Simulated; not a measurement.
Results of a calculation; reference values are marked as such.
All-electron atom: Ds in [Rn] 5f14 6d9 7s1 (a chosen configuration; the ground configuration is not known). Level of theory: Dirac Kohn-Sham, exchange-only LDA, spin-unpolarised, spherical densities, finite nucleus; open shells are shared between the two j in proportion to 2j + 1; Fermi nuclear charge, rms radius 6.05 fm (a radial shooting solver on a logarithmic mesh with Libxc functionals).

Normalised radial functions P(r) = r R(r) (large component), r in bohr:

r           5f5/2
0.001546   0.0000
0.0026     0.0000
0.004373   0.0000
0.007356   0.0002
0.01237    0.0013
0.02081    0.0072
0.03501    0.0363
0.05888    0.1499
0.09904    0.4428
0.1666     0.7318
0.2802     0.2157
0.4713    -1.0119
0.7928    -1.1583
1.333     -0.4280
2.243     -0.0563
3.773     -0.0020
6.397     0.0000
10.76     0.0000
18.1      0.0000

5f5/2: eigenvalue -56.623 eV, 1 radial node at r = 0.308 bohr, <r> = 0.746 bohr, 90 % of the charge inside 1.13 bohr.

The calculation behind this took 0.29 s on one thread (processor not recorded).
